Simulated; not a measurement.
Consider the formal loss of a carbene: `FC(F)[SiH2][SiH3]` → `F[C]F` + disilane.

Gas-phase electronic energies from the program, PBE0-D4/def2-TZVP geometries. CBS: MP2 limit from def2 TZ/QZ plus the TZ coupled-cluster correction, frozen cores. This one scheme is used for every species. Functionals use def2-TZVPP. B3LYP here is the variant with VWN-RPA as its local correlation; programs differ in this. One conformer a species, not always the lowest.

```tsv
level	ΔE (eV)	difference from CCSD(T)/CBS
PBE-D4	2.57	0.09
r2SCAN-D4	2.59	0.11
PBE0-D4	2.66	0.18
B3LYP-D4	2.48	0.00
ωB97X-V	2.50	0.02
ωB97M-V	2.42	-0.06
B2PLYP	2.42	-0.06
PBE	2.49	0.01
r2SCAN	2.57	0.09
PBE0	2.59	0.11
B3LYP	2.36	-0.12
HF/def2-TZVPP	2.06	-0.42
MP2/def2-TZVPP	2.59	0.11
SCS-MP2/def2-TZVPP	2.47	-0.01
CCSD/def2-TZVPP	2.38	-0.10
CCSD(T)/def2-TZVPP	2.38	-0.10
HF/def2-QZVPP	2.06	-0.42
MP2/def2-QZVPP	2.64	0.16
SCS-MP2/def2-QZVPP	2.52	0.04
HF/CBS(def2)	2.06	-0.42
MP2/CBS(def2)	2.68	0.20
CCSD/CBS(def2)	2.47	-0.01
CCSD(T)/CBS	2.48	0
```

Largest T1 diagnostic among the species: 0.017.

In def2-TZVPP, CCSD(T) changes the Hartree–Fock value by +0.31 eV (the triples alone add +0.00 eV) and MP2 changes it by +0.52 eV. From PBE to PBE0 (25 % exact exchange), in def2-TZVPP and without D4, ΔE moves by +0.10 eV.

CCSD(T)/CBS has its own doubt, a few kJ/mol and more with outer-core shells, so smaller differences from it don't rank the levels.

Wall times of runs on species here (3 to 11 atoms): PBE-D4/def2-TZVPP single point (3 runs), 0.91 to 2.6 s each on 2 to 4 threads; CCSD(T)/def2-QZVPP single point, 17 s on one NVIDIA H100 GPU, with 2 threads. They ran on AMD EPYC 7R13 or Arm Neoverse V1 (where recorded). Some hosts and some GPUs were shared with other jobs. The program was a development build.
